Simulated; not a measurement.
All-electron atom: the lithium ion Li2+ in 1s1 (the NIST ground configuration). All-electron calculation, non-relativistic Kohn-Sham, exchange-only PBE, spin-unpolarised, spherical densities, point nucleus; without spin polarisation the odd electron is poorly described. Program: a radial shooting solver on a logarithmic mesh with Libxc functionals.

Radial electron density D(r) = 4 pi r^2 rho(r):

```
   r/bohr * D(r) (the largest magnitude, 1.57, reaches the edge; | marks zero)
  0.02465 | *
  0.02869 |  *
   0.0334 |  *
  0.03889 |   *
  0.04527 |     *
   0.0527 |      *
  0.06135 |         *
  0.07142 |           *
  0.08315 |              *
   0.0968 |                  *
   0.1127 |                       *
   0.1312 |                            *
   0.1527 |                                 *
   0.1778 |                                       *
    0.207 |                                            *
    0.241 |                                                 *
   0.2805 |                                                    *
   0.3266 |                                                      *
   0.3802 |                                                     *
   0.4461 |                                                  *
   0.5194 |                                           *
   0.6046 |                                    *
   0.7039 |                           *
   0.8195 |                  *
    0.954 |           *
    1.111 |      *
    1.293 |  *
    1.505 |*
    1.752 *
     2.04 *
```

D(r) has 1 maximum, at r = 0.334 bohr.

Cost: the run behind this took 0.02 s (wall time) on one thread (processor not recorded).
